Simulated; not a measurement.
# A rate constant, worked out

An elementary step of SiH2OF2, singlet (SiH₂OF₂ ([OH][SiH]([F])[F]) → SiF₂ + H₂O; Si–O, Si–H broken or loosened, O–H formed or tightened). The start structure is the reactant molecule, and the electronic barrier above it is 3.685 eV by CCSD(T) at an estimated basis limit (MP2 extrapolated from triple and quadruple zeta, plus CCSD(T) − MP2 in triple zeta). Program: an electronic-structure code. Basis: def2-TZVPP and def2-QZVPP. Cores are frozen in the correlated methods. Extrapolation: Hartree–Fock as exp(−7.88 √X), correlation as X^−2.97. Harmonic wavenumbers at PBE0-D4/def2-TZVP, in cm⁻¹:

Start: 178, 311, 331, 396, 758, 831, 840, 890, 963, 1006, 2353, 3926.

Saddle: 1494i, 211, 268, 339, 384, 617, 695, 861, 908, 1048, 1920, 3743.

**Question.** Work out the transition-state-theory rate constant at 500 K from these numbers alone (harmonic vibrations; rotation, path degeneracy and anharmonicity left out), and the Wigner tunnelling factor. Use 1 cm⁻¹ = 1.2398 × 10⁻⁴ eV and k_B = 8.617 × 10⁻⁵ eV/K.

**Answer.** Zero-point energies, half the sums: start 12783/2 cm⁻¹ = 0.7924 eV; saddle, real modes only, 10994/2 cm⁻¹ = 0.6815 eV.
Barrier with zero-point energy: 3.685 + 0.6815 − 0.7924 = 3.5741 eV.
k_BT = 0.04309 eV, so the barrier is 82.95 k_BT.
Vibrational partition functions from the zero-point level, ln q = −Σ ln(1 − exp(−hν/k_BT)): start 2.825, saddle 2.833.
k = (k_BT/h) exp(ln q‡ − ln q) exp(−E0/k_BT), with log₁₀(k_BT/h in s⁻¹) = 13.02: log₁₀ k = 13.02 + (0.008 − 82.95)/2.3026 = -23.00, so k ≈ 1 × 10^(-23) s⁻¹.
Wigner factor: 1 + (hν‡/k_BT)²/24 = 1 + (4.30)²/24 = 1.77, too large for this simple formula to be trusted. A change of 1 kcal/mol (0.043 eV) in the barrier would change k by a factor of 2.7 at this temperature.

No T1 diagnostic of these runs exceeds 0.015. The restricted Hartree–Fock reference is unstable towards an unrestricted one at one or more of these structures.

Losses and insertions of silylenes and their heavier kin drive the gas-phase chemistry of silicon and germanium vapour deposition.

Labels in which every atom is bracketed show which atoms are joined, not bond orders.

For scale, one of the runs: CCSD(T)/def2-TZVPP, 163 basis functions, launched by `dft run in.yaml --threads 2 --pin off --events-out ev --progress --plain --max-ram 4352MiB`. Time: 28 s of wall clock on 2 CPU threads of an Intel Xeon Platinum 8259CL; the host was shared. Peak host memory: 1.4 GiB.
